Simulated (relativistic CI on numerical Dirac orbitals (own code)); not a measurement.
What each ingredient does to the levels of At⁷⁴⁺

Base calculation: Dirac-Coulomb-Breit CI, KLI orbitals optimised for each configuration, model QED (radiative potential, 1s self-energy scaled to tabulated hydrogen-like ionisation energies), unscaled Slater integrals.

CI space (outside the closed core [Ne]): 3s, 3p, 3d, 4s, 4p, 4d, 4f, 5s, 5p, 5d, 5f, 5g, 6s, 6p, 6d, 7s, 7p. Levels of other configurations are missing.

Variants: (1) one mean potential for all configurations. Shifts of the energy above 3s 2S_1/2, in eV, for the lowest level and the first level of each name with at least 55 % of one term (blank where a level changes its place among those of its configuration and J or its character, or is not in the variant):

```
     Level     Base   Δ(1)
 3s 2S_1/2     0.00   0.00
3p 2P°_1/2   200.25  +0.22
3p 2P°_3/2   928.12  +0.22
 3d 2D_3/2  1149.73   0.00
 3d 2D_5/2  1310.12   0.00
 4s 2S_1/2  4576.69  -0.40
4p 2P°_1/2  4658.97  -0.30
4p 2P°_3/2  4957.17  -0.30
 4d 2D_3/2  5041.15  -0.41
 4d 2D_5/2  5110.43  -0.41
4f 2F°_5/2  5153.22  -0.61
4f 2F°_7/2  5183.84  -0.61
 5s 2S_1/2  6606.43  -0.50
5p 2P°_1/2  6647.54  -0.43
5p 2P°_3/2  6797.33  -0.45
 5d 2D_3/2  6838.39  -0.48
 5d 2D_5/2  6874.08  -0.50
5f 2F°_5/2  6895.36  -0.62
5f 2F°_7/2  6911.11  -0.61
 5g 2G_7/2  6914.02  -0.63
 5g 2G_9/2  6923.34  -0.63
 6s 2S_1/2  7678.70  -0.54
```

At this charge energies of transitions that change n are usually good to better than 1 %, and those within a shell (Δn = 0) to a few per cent.

Ionisation energy from the two ground configurations alone: base 9993.85 eV. The NIST ASD value (theoretical) is 9990 eV.

Run times: of two timed runs behind this, the shorter took 0.56 s of wall time and the longer 0.79 s, on one thread (processor not recorded).
